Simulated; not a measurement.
Values are calculated unless marked as measured or tabulated.
Q: Fr36+, configuration [Kr] 4d10 4f5. Code: a radial shooting solver on a logarithmic mesh with Libxc functionals. Model: Dirac Kohn-Sham, PBE, spin-unpolarised, spherical densities, point nucleus; open shells fill j = l - 1/2 first.

Spin-orbit splittings of the eigenvalues, e(l+1/2) - e(l-1/2), with zeta = 2 splitting/(2l+1) and mean radii in bohr:

| shell | occ. | splitting (eV) | zeta (eV) | <r> j=l-1/2 | <r> j=l+1/2 |
|---|---|---|---|---|---|
| 2p | 6 | 2911 | 1940 | 0.05010 | 0.05966 |
| 3p | 6 | 666.1 | 444.1 | 0.1500 | 0.1670 |
| 3d | 10 | 138.9 | 55.54 | 0.1445 | 0.1496 |
| 4p | 6 | 190.0 | 126.7 | 0.3332 | 0.3623 |
| 4d | 10 | ? | ? | 0.3542 | 0.3624 |
| 4f | 5 | 10.61 | 3.031 | 0.3379 | 0.3415 |
| 5p | 0 | 70.05 | 46.70 | 0.6208 | 0.6604 |

Estimate the 4d splitting.

A: 37.77 eV (zeta = 15.11 eV).

Run time: the calculation behind this took 0.12 s of wall time on one thread (processor not recorded).
